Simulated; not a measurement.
Lr LVI, configuration [Kr] 4d10 4f2.

All-electron calculation, scalar-relativistic Kohn-Sham, PBEsol, spin-polarised, spherical densities, finite nucleus; open shells are filled with parallel spins first (spin-orbit coupling, left out, can overturn this in heavy ions); Fermi nuclear charge, rms radius 5.95 fm (estimated from 0.836 A^(1/3) + 0.57 fm). Program: a radial shooting solver on a logarithmic mesh with Libxc functionals.

Energy parts (eV):
part                       energy
total                  -960886.89
kinetic                1207849.68
electron-nucleus      -2355020.08
Hartree                 198656.04
exchange-correlation    -12372.54

Orbitals (lengths in bohr, moments of r in powers of bohr):
orbital,occ.,eigenvalue (eV),<r^2>
1s up,1,-156512.9,0.0001869
1s down,1,-156512.9,0.0001869
2s up,1,-32882.32,0.002748
2s down,1,-32882.13,0.002748
2p up,3,-26634.33,0.002640
2p down,3,-26634.13,0.002640
3s up,1,-10624.17,0.01748
3s down,1,-10619.93,0.01747
3p up,3,-8922.514,0.01964
3p down,3,-8917.784,0.01962
3d up,5,-7716.613,0.01646
3d down,5,-7712.888,0.01645
4s up,1,-4647.725,0.07219
4s down,1,-4641.841,0.07225
4p up,3,-4049.422,0.08396
4p down,3,-4044.178,0.08405
4d up,5,-3575.117,0.08538
4d down,5,-3569.846,0.08550
4f up,2,-3163.853,0.07132
4f down,0,-3157.274,0.07146

The highest occupied level is 4f up at -3163.9 eV. For comparison, the ionisation energy in NIST's Atomic Spectra Database is 3150 eV (theoretical). In exact Kohn-Sham theory the highest level is minus the ionisation energy, but local and semilocal functionals leave it too shallow, through self-interaction and a potential that decays too fast; potentials with the right tail come closer. The electron density at the nucleus is 1.777e+07 e/bohr^3 (large components only). Spin moment in Bohr magnetons: 2. The density falls to 0.001 e/bohr^3 at r = 0.80 bohr.

The run behind this took 0.2 s (wall time) on one thread (processor not recorded).
